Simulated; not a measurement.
Reactions of Cl₃HSeZr, SMILES `[Cl][Zr]([Cl])([Cl])[SeH]`.

Isolated molecules relaxed with PBE0-D4/def2-TZVP; ΔE leaves out vibrations. CCSD(T)/CBS is the MP2 limit (def2-TZVPP, def2-QZVPP) plus CCSD(T) − MP2 in def2-TZVPP, frozen cores. This one scheme is used for every species. def2 core potentials past Kr. For Br, Hf, I, In, Se, Ti, Zr outer-core shells are correlated without core-valence functions, which leaves a few kJ/mol of doubt a bond. Scalar relativity is left out up to krypton. Each species was taken in one conformer, which may not be the lowest.

| reaction | MP2/CBS(def2) (kJ/mol) |
| --- | --- |
| `[Cl][Zr]([Cl])([Cl])[SeH]` + `C=CC(C)=[Se]` → `[CH3][Zr]([Cl])([Cl])[Cl]` + `C=CC(=[Se])[SeH]` | 140 |
| `[Cl][Zr]([Cl])([Cl])[SeH]` + `CC(C)N[SiH3]` → `CC(C)[NH][Zr]([Cl])([Cl])[Cl]` + `[SiH3][SeH]` | -3 |
| `[Cl][Zr]([Cl])([Cl])[SeH]` + `[F][InH][SiH3]` → `[SiH3][InH][SeH]` + `[F][Zr]([Cl])([Cl])[Cl]` | -111 |
| `[Cl][Zr]([Cl])([Cl])[SeH]` + `C[N](C)[Hf]([F])([Cl])[I]` → `C[N](C)[Hf]([F])([Cl])[SeH]` + `[Cl][Zr]([Cl])([Cl])[I]` | -1 |
| `[Cl][Zr]([Cl])([Cl])[SeH]` + NH₃ → `[NH2][Zr]([Cl])([Cl])[Cl]` + H₂Se | 40 |
| `[Cl][Zr]([Cl])([Cl])[SeH]` + H₂S → `[SH][Zr]([Cl])([Cl])[Cl]` + H₂Se | 12 |
| `[Cl][Zr]([Cl])([Cl])[SeH]` + HBr → `[Cl][Zr]([Cl])([Cl])[Br]` + H₂Se | -58 |
| `[Cl][Zr]([Cl])([Cl])[SeH]` + `C[NH][Ti]([F])([F])[Cl]` → `C[NH][Zr]([Cl])([Cl])[Cl]` + `[F][Ti]([F])([Cl])[SeH]` | 16 |
| `[Cl][Zr]([Cl])([Cl])[SeH]` + `C#CC(C)O` → `CC(O)[SeH]` + `C#[C][Zr]([Cl])([Cl])[Cl]` | 107 |
| `[Cl][Zr]([Cl])([Cl])[SeH]` + H₂O → `[OH][Zr]([Cl])([Cl])[Cl]` + H₂Se | -25 |

Problem. Give the CCSD(T)/CBS values in the same order. (Best estimate.)

Solution. The program gave: 140, -6, -116, 0, 32, 10, -59, 17, 102, -34 kJ/mol.

Largest T1 diagnostic: 0.024, for `[F][Ti]([F])([Cl])[SeH]`.

Wall times of runs on species here (2 to 16 atoms): PBE0-D4/def2-TZVPP single point (28 runs), 0.2 to 17 s each on 2 to 4 threads, plus one NVIDIA H100 GPU for 5 of the runs; PBE0-D4/def2-TZVP vibrational analysis (27 runs), 0.8 s to 5.7 min each on 2 to 4 threads, plus one NVIDIA H100 GPU for 5 of the runs. They ran on various AMD EPYC, Arm Neoverse and Intel Xeon processors (where recorded). Some hosts and some GPUs were shared, so the times are rough. The program was a development build.
